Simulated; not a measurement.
Reactions of CH$_{6}$BNSSi, SMILES `BSC(=N)[SiH3]`.

Gas-phase electronic energies from the program, PBE0-D4/def2-TZVP geometries. CCSD(T)/CBS adds triple-zeta CCSD(T) − MP2 to the extrapolated MP2 energy (def2 sets, frozen cores). This one scheme is used for every species. DFT in def2-TZVPP. For Se outer-core shells are correlated without core-valence functions, which leaves a few kJ/mol of doubt a bond. Scalar relativity is left out up to krypton. Each species was taken in one conformer, which may not be the lowest.

```tsv
reaction	r2SCAN-D4 (kcal/mol)	MP2/CBS(def2) (kcal/mol)	CCSD(T)/CBS(def2) (kcal/mol)
`BSC(=N)[SiH3]` + `CC(O)=S` → `BCC(O)=S` + `N=C([SiH3])S`	28.6	29.0	28.5
`BSC(=N)[SiH3]` + `[SiH3][SiH2]N[SiH2]Cl` → `BN([SiH2][SiH3])[SiH2]Cl` + `N=C([SiH3])S`	-5.0	-5.9	-5.9
`BSC(=N)[SiH3]` + `C=N` → `BN=C` + `N=C([SiH3])S`	-8.3	-4.3	-4.4
`BSC(=N)[SiH3]` + H₂Se → `N=C([SiH3])[SeH]` + `BS`	0.0	-0.2	0.1
`BSC(=N)[SiH3]` + `C=C=CN` → `BNC=C=C` + `N=C([SiH3])S`	-13.3	-13.2	-13.4
`BSC(=N)[SiH3]` + `[OH][Al]([Cl])[Cl]` → `B[O][Al]([Cl])[Cl]` + `N=C([SiH3])S`	-8.8	-8.2	-8.9
```

Largest T1 diagnostic: 0.017, for `CC(O)=S`.

Wall-clock times of runs on species here: PBE0-D4/def2-TZVP vibrational analysis (11 runs), 4.5 s to 6.3 min each. They ran on 2 to 4 threads of various AMD EPYC and Arm Neoverse processors (where recorded). Some shared hosts; development build.
